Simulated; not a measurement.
Computed with an electronic-structure code on PBE0-D4/def2-TZVP structures; ΔE is electronic, products minus reactants. CCSD(T)/CBS adds triple-zeta CCSD(T) − MP2 to the extrapolated MP2 energy (def2 sets, frozen cores). Functionals use def2-TZVPP. Each species was taken in one conformer, which may not be the lowest.

`F[SiH2][AlH][Cl]` + `C=CC=N` → `N=C[SiH2]F` + `C=[CH][AlH][Cl]`  (formal exchange of groups at the Si–Al bond)

```tsv
level	ΔE (kJ/mol)
r2SCANh	-17.5
HF/def2-TZVPP	-24.5
```

Problem. What does CCSD(T)/CBS give? (An estimate is asked.)

Solution. The program gave: -22.7 kJ/mol. The listed levels differ from it by 5.2, -1.8 kJ/mol.

Largest T1 diagnostic among the species: 0.012.

At CCSD(T), def2-SVP lies +5.1 kJ/mol from the extrapolated value and def2-TZVPP +0.2 kJ/mol. From PBE to PBE0 (25 % exact exchange), in def2-TZVPP and without D4, ΔE moves by −3.2 kJ/mol. Leaving LDA and LC-ωPBE aside and taking each functional with its dispersion term where it has one, the values, not all of them listed here, spread over 22.9 kJ/mol, from ωB97M-V to PBE-D4.

CCSD(T)/CBS has its own doubt, a few kJ/mol and more with outer-core shells, so smaller differences from it don't rank the levels.

Wall-clock times of runs on species here (7 to 9 atoms): PBE-D4/def2-TZVPP single point (4 runs), 1.4 to 3.8 s each; PBE0-D4/def2-TZVP vibrational analysis (4 runs), 51 s to 2.1 min each. They ran on 2 threads of Arm Neoverse V1 or Intel Xeon 6975P-C (where recorded). Some hosts were shared, so the times are rough. The program was a development build.
